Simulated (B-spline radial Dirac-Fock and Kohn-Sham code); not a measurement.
Relativistic shifts of the levels of Np⁴⁺

System: neptunium as Np⁴⁺, configuration [Rn] 5f3.

Both columns are ΔSCF binding energies of the configuration average from a radial finite-basis atomic code: non-relativistic Hartree-Fock with a point nucleus, and Dirac-Fock with a finite nucleus and the Coulomb interaction alone, averaged over the two j levels with weights 2j+1.

```
shell  Hartree-Fock (eV)  Dirac-Fock (eV)  shift (eV)  shift (%)
   1s           103386.0         119476.3   +16090.26     +15.56
   2s            18141.9          22587.5    +4445.64     +24.50
   2p            17533.4          19063.8    +1530.38      +8.73
   3s             4675.8           5819.5    +1143.70     +24.46
   3p             4378.4           4815.9     +437.50      +9.99
   3d             3828.5           3796.4      -32.20      -0.84
   4s             1252.3           1562.3     +309.99     +24.75
   4p             1113.5           1225.5     +112.05     +10.06
   4d              856.2            842.3      -13.98      -1.63
   4f              498.2            457.0      -41.21      -8.27
   5s              318.8            392.5      +73.69     +23.11
   5p              262.4            284.1      +21.70      +8.27
   5d              161.9            154.3       -7.57      -4.68
   5f              54.58            46.25       -8.33     -15.26
   6s              81.56            96.26      +14.70     +18.03
   6p              62.44            65.61       +3.16      +5.06
```

Relativity binds 1s, 2s, 2p, 3s, 3p, 4s, 4p, 5s, 5p, 6s, 6p more strongly, among those listed most of all 4s in relative terms, and 3d, 4d, 4f, 5d, 5f more weakly, because the contracted s and p shells screen the nucleus better.

Values without a named source are computed, but for edge energies of neutral atoms, which are taken from tables.
